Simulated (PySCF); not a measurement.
Two species compared at the same levels of theory.

First species: C₂H₅ClSi.
Z-matrix (Å and degrees, PBE0-D3(BJ)/def2-SVP geometry), rows numbered from 1:
```
Cl
C   1  1.7691
C   2  1.5277  1  117.39
Si  3  1.8674  2   65.98  1  -114.70
H   2  1.0954  1  110.42  3   135.63
H   3  1.0959  2  115.37  4   109.39
H   3  1.0960  2  116.48  4  -114.98
H   4  1.4812  2  118.09  3  -103.77
H   4  1.4842  2  118.89  3   105.90
```

Second species: C6H11NSi2.
InChI=1S/C6H11NSi2/c7-9-8-6-4-2-1-3-5-6/h1-5H,7-9H2

Levels: B3LYP/def2-SVPD for dipole moment, HOMO energy, LUMO energy, HOMO–LUMO gap, static isotropic polarisability and electronic spatial extent ⟨r²⟩ about the centre of nuclear charge; TDDFT B3LYP/def2-SVPD for lowest singlet excitation; TDA B3LYP/def2-SVPD for lowest triplet excitation (Tamm–Dancoff); ΔSCF B3LYP/def2-SVPD for vertical ionisation energy; PBE0-D3(BJ)/def2-SVP for rotational constant A and rotational constant C. Geometries: PBE0-D3(BJ)/def2-SVP. Each structure is a single optimised conformer of the isolated species, non-relativistic unless stated; the electronic structure was computed with PySCF and density fitting.

The conformers computed, where there is a choice (atom-mapped SMILES and torsion angles):
- `[NH2:1][SiH2:2][SiH2:3][c:4]1[cH:5][cH:6][cH:7][cH:8][cH:9]1`: N1–Si2–Si3–C4 39°, Si2–Si3–C4–C5 -79°, H–N1–Si2–Si3 172°, H–N1–Si2–Si3 -50°

Values for the first species:

```
Dipole moment                                                     : 2.14 D
HOMO energy                                                       : -6.83 eV
LUMO energy                                                       : -0.50 eV
HOMO–LUMO gap                                                     : 6.33 eV
Lowest singlet excitation                                         : 5.55 eV
Lowest triplet excitation (Tamm–Dancoff)                          : 4.62 eV
Static isotropic polarisability                                   : 67.1 au
Vertical ionisation energy                                        : 9.07 eV
Electronic spatial extent ⟨r²⟩ about the centre of nuclear charge : 533 bohr²
Rotational constant A                                             : 10.595 GHz
Rotational constant C                                             : 2.365 GHz
```

Question: Estimate the same properties for the second species, and the change in each.

Answer: 
```
                                                         property       first      second  second less first
                                                    dipole moment      2.14 D      1.69 D            -0.45 D
                                                      HOMO energy    -6.83 eV    -6.82 eV           +0.01 eV
                                                      LUMO energy    -0.50 eV    -0.97 eV           -0.47 eV
                                                    HOMO–LUMO gap     6.33 eV     5.85 eV           -0.48 eV
                                        lowest singlet excitation     5.55 eV     5.13 eV           -0.42 eV
                         lowest triplet excitation (Tamm–Dancoff)     4.62 eV     4.00 eV           -0.62 eV
                                  static isotropic polarisability     67.1 au    136.0 au           +68.9 au
                                       vertical ionisation energy     9.07 eV     8.51 eV           -0.56 eV
electronic spatial extent ⟨r²⟩ about the centre of nuclear charge   533 bohr²  1959 bohr²        +1426 bohr²
                                            rotational constant A  10.595 GHz   2.113 GHz         -8.482 GHz
                                            rotational constant C   2.365 GHz   0.620 GHz         -1.745 GHz
```

On the first: The polarisability is 9.94 Å³ as a volume (1 au = 0.148185 Å³), or 1.40 au for each of the 48 electrons. The principal polarisabilities are 55.9, 63.0 and 82.2 au; their mean is the isotropic value.

On the second: The polarisability is 20.15 Å³ as a volume (1 au = 0.148185 Å³), or 1.66 au for each of the 82 electrons. S1 lies 0.72 eV below the HOMO–LUMO gap; its leading configuration is HOMO→LUMO+1, weight 0.46.

Wall-clock times with 9 to 20 atoms in the input: PBE0-D3(BJ)/def2-SVP geometry optimisation (2 runs), 15 s to 4.2 min each; TDDFT B3LYP/def2-SVPD (2 runs), 30 s to 7.6 min each. They ran on one thread of Arm Neoverse V1 (where recorded). Each time covers all that its run computed. Some hosts were shared with other jobs, which can slow a run.
